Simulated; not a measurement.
Reactions of `C=[CH][SnH2][F]`.

Program: an electronic-structure code. Geometries: PBE0-D4/def2-TZVP. ΔE: electronic, gas phase. CCSD(T)/CBS adds triple-zeta CCSD(T) − MP2 to the extrapolated MP2 energy (def2 sets, frozen cores). This one scheme is used for every species. Functionals use def2-TZVPP. def2 core potentials past Kr. For Sn outer-core shells are correlated without core-valence functions, which leaves a few kJ/mol of doubt a bond. Each species was taken in one conformer, which may not be the lowest.

```csv
reaction,PBE0-D4 (kJ/mol)
`C=[CH][SnH2][F]` + CH₃OH → `C[O][SnH2][F]` + `C=C`,-33
`C=[CH][SnH2][F]` + CH₃NH₂ → `C[NH][SnH2][F]` + `C=C`,-16
`C=[CH][SnH2][F]` + `BCl` → `C=CBCl` + `[F][SnH3]`,-51
`C=[CH][SnH2][F]` + `C=C(N)S` → `C=CNC(=C)S` + `[F][SnH3]`,10
`C=[CH][SnH2][F]` + NH₃ → `[NH2][SnH2][F]` + `C=C`,-17
```

Q: Give the CCSD(T)/CBS values in the same order. (Estimate.)

A: The calculation gave: -39, -20, -39, 30, -19 kJ/mol.

Largest T1 diagnostic: 0.014, for `C[O][SnH2][F]`.

Wall times of runs on species here: PBE0-D4/def2-TZVP vibrational analysis (12 runs), 3.1 s to 2.3 min each. They ran on 2 to 4 threads of various AMD EPYC, Arm Neoverse and Intel Xeon processors (where recorded). Some shared hosts; development build.
